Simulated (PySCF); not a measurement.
Checking a proposed structure

A compound C₆H₁₁NO gives the data below (simulated from a calculation) and was assigned the structure `C=C(C)CCC(N)=O`.

$^{13}$C{$^{1}$H} NMR (computed): δ 165.6 (C), 158.2 (CH), 128.4 (CH), 31.9 (CH2), 26.2 (CH3), 16.7 (CH3).

$^{1}$H NMR (500 MHz, computed): δ 7.35 (m, 1H), 5.50 (d, 1H), 4.35 (br, 1H), 3.21 (d, 3H), 2.23 (m, 2H), 1.11 (t, 3H).

PySCF 2.14.0 with density-fitted response routines calculation with GIAO PBE0/pcSseg-1 shieldings and coordinates at the GFN2-xTB level; rapidly exchanging positions averaged, a single conformation, relativity neglected, gas phase.

Chemical shifts δ = σref − σ; $^{1}$H and $^{13}$C against TMS, all at this level.

Task: Compare with the shifts computed for the proposed structure, pairing carbons in order of shift.

Result: Atoms are numbered as in `[CH2:1]=[C:2]([CH3:3])[CH2:4][CH2:5][C:6]([NH2:7])=[O:8]`. Each H is labelled by its parent atom.

| atom | computed for proposal | given list | difference |
| --- | --- | --- | --- |
| C6 | 172.8 | 165.6 | +7.2 |
| C2 | 155.6 | 158.2 | -2.6 |
| C1 | 117.5 | 128.4 | -10.9 |
| C5 | 37.8 | 31.9 | +5.9 |
| C4 | 37.4 | 26.2 | +11.2 |
| C3 | 24.7 | 16.7 | +8.0 |

The rms difference is 8.2 ppm and the largest +11.2 ppm at C4 (allylic sp3 CH2). The carbon types in order of shift don't match either: C, C, CH2, CH2, CH2, CH3 for the proposal against C, CH, CH, CH2, CH3, CH3 in the data. The proposal doesn't fit.

Task: Which isomer fits?

Result: `CC/C=C/C(=O)NC`.

Carbon types of the structure: 1 × C, 2 × CH, 1 × CH2, 2 × CH3, leaving 1 H on heteroatoms. δC 165.6: amide carbonyl carbon; it is a carbonyl in resonance with an O or N lone pair, the region of acids, esters and amides. δC 158.2: β carbon of a C=C–C=O unit; conjugation with the carbonyl draws π density from the β position. δC 128.4: α carbon of a C=C–C=O unit; an sp2 carbon of a C=C bond. δH 3.21: hydrogen on a methyl carbon bonded to N; its carbon carries N, an electronegative neighbour.

Other isomers checked: C=CC(=O)NC(C)C (rms 10.6 ppm).

The data come from this structure; uniqueness wasn't tested.

OH and NH positions are those of a molecule without intermolecular hydrogen bonds; in solution they move with solvent, concentration and temperature, and exchange usually removes their couplings. Amide-type NH protons are broadened by 14N but still split neighbouring CH signals. Shifts are as computed. Against solution values, carbons near 30 ppm lie about +3 ppm off and those near 130 ppm about +5 ppm (rms about the fit 2.1 ppm; single classes can miss by 10 ppm). Of 1328 compounds with measured shifts, 309 miss one by over three times the rms of a fit or turn the order of signals round; such compounds aren't used in these exercises. Signals without a measured value on file couldn't be tested in this way; 1H shifts scatter by 0.2 ppm about their fit, and single ones miss by 0.5 ppm. Hydrogen bonding in solution deshields acid and N–H amide carbonyl carbons by as much as 10 ppm beyond these values. No couplings were computed; multiplicities are counted from neighbouring protons, with m where these are inequivalent, close in shift, in a saturated or five-membered ring or joined by F or P, and br s for small geminal =CH2 splittings.

Cost: 3 timed runs behind this (PBE0/pcSseg-1 NMR shielding; inputs of 19 atoms) took 23 to 31 s of wall time each, on one thread of Arm Neoverse V2 (where recorded). Some hosts were shared with other jobs, which can slow a run.
